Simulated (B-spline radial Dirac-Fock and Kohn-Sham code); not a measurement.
# Auger parameter of curium: the K level and its strongest K-LL line

These are calculated numbers from a radial B-spline solver; the model is relaxed Dirac-Fock hole states (ΔSCF) with Breit and QED corrections and a finite nucleus. The modified Auger parameter α′ is the binding energy plus the kinetic energy of the Auger electron; it does not depend on the energy zero. For free ions it tends to fall with charge, since less charge screens the final holes.

| species | configuration | binding 1s (eV) | Auger line | kinetic (eV) | α′ (eV) |
| --- | --- | --- | --- | --- | --- |
| Cm | [Rn] 5f7 6d1 7s2 | 128238.2 | L2L3 J=2 | 85231.2 | 213469.3 |
| Cm | [Rn] 5f7 6d3 | 128235.8 | L2L3 J=2 | 85235.3 | 213471.1 |
| Cm | [Rn] 5f7 7s2 7p1 | 128241.1 | L2L3 J=2 | 85227.6 | 213468.7 |
| Cm | [Rn] 5f8 7s2 | 128232.9 | L2L3 J=2 | 85237.7 | 213470.7 |
| Cm⁺ | [Rn] 5f7 7s2 | 128247.0 | L2L3 J=2 | 85220.5 | 213467.5 |
| Cm²⁺ | [Rn] 5f8 | 128247.8 | L2L3 J=2 | 85220.7 | 213468.5 |
| Cm³⁺ | [Rn] 5f7 | 128264.1 | L2L3 J=2 | 85201.6 | 213465.7 |
| Cm³⁺ | [Rn] 5f6 6d1 | 128270.0 | L2L3 J=2 | 85194.4 | 213464.4 |
| Cm³⁺ (Watson 2.2 Å) | [Rn] 5f7 | 128244.5 | L2L3 J=2 | 85221.3 | 213465.7 |
| Cm³⁺ (Watson 2.7 Å) | [Rn] 5f7 | 128248.1 | L2L3 J=2 | 85217.6 | 213465.7 |
| Cm⁴⁺ | [Rn] 5f6 | 128282.0 | L2L3 J=2 | 85181.0 | 213463.0 |
| Cm⁴⁺ (Watson 1.8 Å) | [Rn] 5f6 | 128250.1 | L2L3 J=2 | 85213.0 | 213463.1 |
| Cm⁵⁺ | [Rn] 5f5 | 128301.5 | L2L3 J=2 | 85159.0 | 213460.5 |
| Cm⁵⁺ (Watson 2.7 Å) | [Rn] 5f5 | 128274.8 | L2L3 J=2 | 85185.6 | 213460.5 |
| Cm⁶⁺ | [Rn] 5f4 | 128322.3 | L2L3 J=2 | 85135.6 | 213457.9 |
| Cm⁶⁺ (Watson 1.8 Å) | [Rn] 5f4 | 128274.3 | L2L3 J=2 | 85183.6 | 213457.9 |
| Cm⁶⁺ (Watson 3 Å) | [Rn] 5f4 | 128293.5 | L2L3 J=2 | 85164.4 | 213457.9 |
| Cm⁷⁺ | [Xe] 4f14 5d10 5f5 6s2 6p4 | 128336.9 | L2L3 J=2 | 85123.1 | 213459.9 |

Time and hardware: of two of the runs behind this, the shorter took 73 s of wall time and the longer 94 s, on one thread of Arm Neoverse N1 or Arm Neoverse V1. The hosts were shared with other jobs, which can slow a run.
